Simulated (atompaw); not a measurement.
# Building the PAW (atompaw) potential for Ge (PBE, scalar-relativistic).

The input file (atompaw 4.2.0.5):

```
Ge 32
GGA-PBE scalarrelativistic loggrid 1500 logderivrange -6 5 276
4 4 3 0 0 0
4 1 0
0 0 0
c
c
c
v
c
c
v
v
2
1.90 1.60 1.60 1.60
y
-1.4
n
y
0.35
n
y
-3.3
n
custom polynom gramschmidtortho besselshape
bessel
1.80
1.90
1.90
1.90
1.15
1.15
PWSCFOUT
UPFDX 0.0125d0 UPFXMIN -7.d0 UPFZMESH 32.d0
END
```

Command:

```bash
atompaw < Ge.input > Ge.log
```

The program printed (summary file):

```
Completed calculations for Ge (AE)

 Exchange-correlation type: GGA, Perdew-Burke-Ernzerhof

 Radial integration grid is logarithmic
 r0 =   2.6318935E-04 h =   8.4220592E-03   n =      1500 rmax =   8.0000000E+01

 Scalar relativistic calculation

 AEatom converged in  30 iterations
   nz     =  32.00
   delta  =       8.580623326046E-17

 All Electron Orbital energies:
  n  l      occupancy      energy
  1  0      2.0000000E+00 -8.0711919E+02
  2  0      2.0000000E+00 -1.0229469E+02
  3  0      2.0000000E+00 -1.3850322E+01
  4  0      2.0000000E+00 -2.1498207E+00
  2  1      6.0000000E+00 -8.9575535E+01
  3  1      6.0000000E+00 -9.9644029E+00
  4  1      0.0000000E+00 -1.4557332E+00
  3  2      1.0000000E+01 -3.6157285E+00

 Total energy
   Total                    :    -4195.98446993387734

 ---
 Completed calculations for Ge (SC)

 Exchange-correlation type: GGA, Perdew-Burke-Ernzerhof

 Radial integration grid is logarithmic
 r0 =   2.6318935E-04 h =   8.4220592E-03   n =      1500 rmax =   8.0000000E+01

 Scalar relativistic calculation

 SCatom converged in   1 iterations
   nz     =  32.00
   delta  =       7.032955500766E-18

 Valence Electron Orbital energies:
  n  l      occupancy      energy
   4  0      2.0000000E+00 -2.1498207E+00
   4  1      0.0000000E+00 -1.4557332E+00
   3  2      1.0000000E+01 -3.6157285E+00

 Total energy
   Total                    :    -4195.98446993715152
   Valence                  :     -313.52034766027344

 PAW parameters:
       lmax =            2
         rc =    1.9012227197117848
        irc =         1056
   rc_shape =    1.6064562000644875
    rc_vloc =    1.6064562000644875
    rc_core =    1.6064562000644875
   Vloc: truncated form - Vps(r)=A.sin(qr)/r for r<rc
   Projector type: polynomial pseudization + Gram-Schmidt ortho.
   Bessel compensation charge shape zeroed at   1.6065E+00

 Number of basis functions     6
 No.   n  nodes  l      Energy         Cp coeff         Occ
  1    4    3    0   -0.2149821E+01  0.1000000E+01  0.2000000E+01
  2  999    4    0   -0.1400000E+01 -0.1670142E-01  0.0000000E+00
  3    4    2    1   -0.1455733E+01  0.1000000E+01  0.0000000E+00
  4  999    3    1    0.3500000E+00  0.6410457E-02  0.0000000E+00
  5    3    0    2   -0.3615728E+01  0.1000000E+01  0.1000000E+02
  6  999    1    2   -0.3300000E+01  0.1146687E-02  0.0000000E+00

 Eigenvalues of overlap operator (in the basis of projectors):
    1        2.56631352E-02
    2        1.91565528E-01
    3        2.73665742E-01
    4        8.32223204E-01
    5        4.08624410E+00
    6        1.20843368E+01

 Orbital leakage outside PAW augmentation regions
   orb  is_core?  %out_of_sphere
   1 0    T           0.00
   2 0    T           0.00
   3 0    T           0.02
   4 0    F          47.67
   2 1    T           0.00
   3 1    T           0.08
   4 1    F          66.55
   3 2    F           1.33

 Summary of PAW energies
   Total valence energy     :   -313.52036296157405
   Smooth energy            :     95.83568296972598
   One center               :   -409.35604593130006
   Smooth kinetic           :     65.24896664840662
   Vloc energy              :     17.49174111840946
   Smooth exch-corr         :     -9.29657850587599
   One-center xc            :   -148.73768746504882
```

The run took about 2.4 s on one core of a shared server CPU.
